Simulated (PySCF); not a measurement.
**How methods differ on the excitation energy of Md⁺**

Md⁺ [Rn] 5f13 7s1 (3F) → Md⁺ [Rn] 5f13 6d1 (high-spin determinant), as a difference of total energies. Computed with PySCF 2.14 in cc-pVDZ-X2C (9s8p6d4f1g, 100 functions), with the spin-free X2C one-electron Hamiltonian (Gaussian nucleus). Correlated levels: valence: [Xe] 4f14 5d10 frozen; valence and next inner shell: [Kr] 4d10 4f14 frozen. The calculations carry no spin-orbit coupling.

| method | excitation energy (eV) |
| --- | --- |
| UHF | 3.121 |
| LDA | 3.160 |
| PBE | 3.037 |
| PBE0 | 2.988 |
| r2SCAN | 2.925 |
| MP2 (valence) | 3.431 |
| SCS-MP2 (valence) | 3.415 |
| MP2 (valence and next inner shell) | 3.431 |
| SCS-MP2 (valence and next inner shell) | 3.419 |

Q: How much does correlation contribute at MP2 (valence and next inner shell)?

A: 3.431 − (3.121) = 0.310 eV, measured against UHF.

A first-order spin-orbit estimate (lowest level to lowest level, LS coupling) adds 0.238 eV.

One determinant can mix LS terms or lose the atom's symmetry, so its energy needn't be that of a pure term.
